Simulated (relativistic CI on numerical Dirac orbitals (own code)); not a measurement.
Forbidden transitions in Cm79+

These numbers are calculated, not measured: Dirac-Coulomb-Breit CI, orbitals from a KLI potential per configuration, QED by a radiative potential, unscaled Slater integrals (own radial code, finite nucleus).

Configuration list (outside the closed core [Ne]): 3s²3p⁵, 3s²3p⁴3d, 3s3p⁶, 3s3p⁵3d, 3s3p⁴3d², 3p⁶3d, 3s²3p³3d4p, 3s²3p⁴4s, 3s3p⁴3d4s, 3s²3p⁴4p, 3p⁶4s, 3s²3p⁴4d, 3p⁶4p, 3s²3p⁴4f, 3s3p⁵4s, 3p⁵3d4p, 3s3p⁵4p, 3s3p⁵4d, 3s3p⁵4f, 3s²3p⁴5s, 3s²3p³4s4p, 3s²3p⁴5p, 3s²3p⁴5d, 3s²3p⁴5f, 3s²3p⁴5g, 3s3p⁴4s², 3s3p⁵5s, 3s²3p⁴6s, 3s²3p³3d², 3s²3p²3d³, 3s3p³3d³, 3s²3p²3d²4s, 3s²3p²3d²4p, 3s²3p²3d²4d, 3p⁵3d², 3p⁴3d³, 3p⁴3d²4s, 3p⁴3d²4p, 3p⁴3d²4d, 3s²3p³3d4s, 3s3p³3d²4s, 3s²3p²3d4s², 3s²3p²3d4s4p, 3s²3p²3d4s4d, 3p⁵3d4s, 3p⁴3d4s², 3p⁴3d4s4p, 3p⁴3d4s4d, 3s²3p³4s², 3s3p³3d4s², 3s²3p²4s²4p, 3s²3p²4s²4d, 3s²3p³4p², 3s²3p²3d4p², 3s3p³3d4p², 3s²3p²4s4p², 3s²3p²4p³, 3s²3p²4p²4d. Double excitations out of closed p, d and f shells are left out; levels of such configurations are missing from the list, as are those of other unlisted configurations, and high levels can miss mixing partners. These lack a partner that the ground configuration has and come out too high: 3s²3p⁴4f, 3s3p⁵4p, 3s3p⁵4d, 3s3p⁵4f, 3s²3p⁴5s.

```csv
λ vac (nm),Lower,Upper,Type,A (s⁻¹),E lower (eV),E upper (eV)
0.65771,3s²3p³3d² ²H°11/2 [23],3s3p³3d³ ⁴H°13/2 [327],E2,3.72e+09,969.10,2854.19
0.95567,3s²3p⁴3d ²F7/2 [7],3s²3p⁴3d ²F7/2 [73],M1,1.70e+09,596.68,1894.03
0.95713,3s²3p⁴3d ⁴F9/2 [8],3s²3p⁴3d ²F7/2 [73],M1,6.05e+09,598.66,1894.03
0.97056,3s²3p⁴3d ²F7/2 [7],3s²3p⁴3d ²F5/2 [71],M1,1.13e+10,596.68,1874.13
0.97224,3s²3p⁴3d ²F7/2 [7],3s²3p⁴3d ²G9/2 [70],M1,1.62e+09,596.68,1871.92
0.97375,3s²3p⁴3d ⁴F9/2 [8],3s²3p⁴3d ²G9/2 [70],E2,6.60e+08,598.66,1871.92
0.97375,3s²3p⁴3d ⁴F9/2 [8],3s²3p⁴3d ²G9/2 [70],M1,7.13e+09,598.66,1871.92
0.97471,3s²3p⁴3d ²F7/2 [7],3s²3p⁴3d ²P3/2 [68],E2,1.00e+09,596.68,1868.69
0.97631,3s²3p³3d² ²P°3/2 [42],3s²3p³3d² ²P°1/2 [221],M1,8.00e+09,1292.99,2562.91
0.97661,3s²3p⁵ ²P°3/2 [1],3s²3p⁵ ²P°1/2 [39],E2,1.75e+09,0.00,1269.54
0.97661,3s²3p⁵ ²P°3/2 [1],3s²3p⁵ ²P°1/2 [39],M1,1.74e+10,0.00,1269.54
0.97839,3s²3p⁴3d ⁴D5/2 [3],3s²3p⁴3d ²G7/2 [55],E2,4.15e+08,341.29,1608.52
0.97839,3s²3p⁴3d ⁴D5/2 [3],3s²3p⁴3d ²G7/2 [55],M1,1.23e+09,341.29,1608.52
0.97994,3s²3p⁴3d ²F7/2 [5],3s²3p⁴3d ²G7/2 [55],E2,7.52e+08,343.29,1608.52
0.97994,3s²3p⁴3d ²F7/2 [5],3s²3p⁴3d ²G7/2 [55],M1,7.41e+09,343.29,1608.52
0.98543,3s²3p⁴3d ²F7/2 [7],3s²3p⁴3d ⁴D7/2 [67],M1,5.33e+09,596.68,1854.86
0.98585,3s²3p⁴3d ⁴D5/2 [3],3s²3p⁴3d ⁴F3/2 [52],M1,1.21e+10,341.29,1598.93
0.98653,3s²3p³3d² ⁴G°9/2 [18],3s²3p³3d² ⁴H°11/2 [109],E2,6.13e+08,944.25,2201.03
0.98653,3s²3p³3d² ⁴G°9/2 [18],3s²3p³3d² ⁴H°11/2 [109],M1,1.01e+09,944.25,2201.03
0.98692,3s²3p⁴3d ²P1/2 [9],3s²3p⁴3d ²P3/2 [68],M1,7.71e+09,612.41,1868.69
0.98698,3s²3p⁴3d ⁴F9/2 [8],3s²3p⁴3d ⁴D7/2 [67],E2,6.41e+08,598.66,1854.86
0.98698,3s²3p⁴3d ⁴F9/2 [8],3s²3p⁴3d ⁴D7/2 [67],M1,7.01e+09,598.66,1854.86
0.98865,3s²3p³3d² ²H°11/2 [23],3s²3p³3d² ²I°13/2 [119],E2,6.91e+08,969.10,2223.18
0.98865,3s²3p³3d² ²H°11/2 [23],3s²3p³3d² ²I°13/2 [119],M1,2.81e+09,969.10,2223.18
0.98909,3s²3p⁴3d ²D5/2 [10],3s²3p⁴3d ²F7/2 [73],E2,6.82e+08,640.51,1894.03
0.98909,3s²3p⁴3d ²D5/2 [10],3s²3p⁴3d ²F7/2 [73],M1,1.87e+09,640.51,1894.03
0.99556,3s²3p³3d² ⁴G°11/2 [34],3s²3p³3d² ⁴H°13/2 [173],E2,6.42e+08,1225.69,2471.07
0.99556,3s²3p³3d² ⁴G°11/2 [34],3s²3p³3d² ⁴H°13/2 [173],M1,2.83e+09,1225.69,2471.07
0.99770,3s²3p⁴3d ²D5/2 [10],3s²3p⁴3d ²D5/2 [72],M1,4.65e+09,640.51,1883.21
1.0012,3s²3p⁴3d ²D5/2 [12],3s²3p⁴3d ²F7/2 [73],M1,5.25e+08,655.62,1894.03
1.0040,3s²3p³3d² ²P°3/2 [42],3s²3p³3d² ²D°3/2 [196],M1,8.44e+09,1292.99,2527.94
1.0050,3s²3p⁴3d ²D5/2 [10],3s²3p⁴3d ²F5/2 [71],M1,6.03e+09,640.51,1874.13
1.0054,3s²3p⁴3d ²P3/2 [11],3s²3p⁴3d ²D5/2 [72],M1,5.17e+09,650.08,1883.21
1.0064,3s²3p³3d² ²H°11/2 [23],3s²3p³3d² ⁴H°11/2 [109],M1,2.31e+09,969.10,2201.03
1.0095,3s²3p⁴3d ²D5/2 [10],3s²3p⁴3d ²P3/2 [68],M1,2.24e+09,640.51,1868.69
1.0100,3s²3p⁴3d ²D5/2 [12],3s²3p⁴3d ²D5/2 [72],M1,1.54e+09,655.62,1883.21
1.0109,3s²3p⁴3d ²D3/2 [6],3s²3p⁴3d ⁴F3/2 [52],M1,4.96e+09,372.51,1598.93
1.0131,3s²3p³3d² ²D°5/2 [35],3s²3p³3d² ⁴D°7/2 [172],M1,5.44e+09,1239.06,2462.87
1.0151,3s²3p³3d² ⁴G°11/2 [34],3s²3p³3d² ⁶F°11/2 [171],M1,9.02e+09,1225.69,2447.11
1.0165,3s²3p³3d² ²F°7/2 [36],3s²3p³3d² ⁴D°7/2 [172],M1,6.78e+09,1243.16,2462.87
1.0174,3s²3p⁴3d ²P3/2 [11],3s²3p⁴3d ²P3/2 [68],M1,3.84e+09,650.08,1868.69
1.0210,3s²3p⁴3d ²D5/2 [10],3s²3p⁴3d ⁴D7/2 [67],M1,1.49e+09,640.51,1854.86
1.0337,3s²3p³3d² ⁴F°9/2 [37],3s²3p³3d² ⁶F°11/2 [171],M1,6.40e+09,1247.63,2447.11
1.0337,3s²3p³3d² ²G°9/2 [29],3s²3p³3d² ⁴H°11/2 [109],M1,2.33e+09,1001.64,2201.03
1.0339,3s²3p⁴3d ²D5/2 [12],3s²3p⁴3d ⁴D7/2 [67],M1,4.88e+09,655.62,1854.86
```

Terms are leading LS components. Brackets give the number of a level in order of energy, since labels repeat. The list gives strong lines, with weight on those to low levels, among the lowest 400 of 10092 levels, so that lines to higher ones, which can be the strongest, are missing. Levels whose partners in the same complex of configurations lie outside the list can be far off, and so can their lines. Rates are taken at the computed energies, electric ones in the length gauge.

At this charge energies of transitions that change n are usually good to better than 1 %, and those within a shell (Δn = 0) to a few per cent.

LS names give the leading component of a level, which can be under half, so a name can repeat, a term be missing and a line seem to break the LS rules.

Cost: the run behind this took 13 s (wall time) on one thread of Intel Xeon Platinum 8488C (Sapphire Rapids). The host was shared with other jobs.
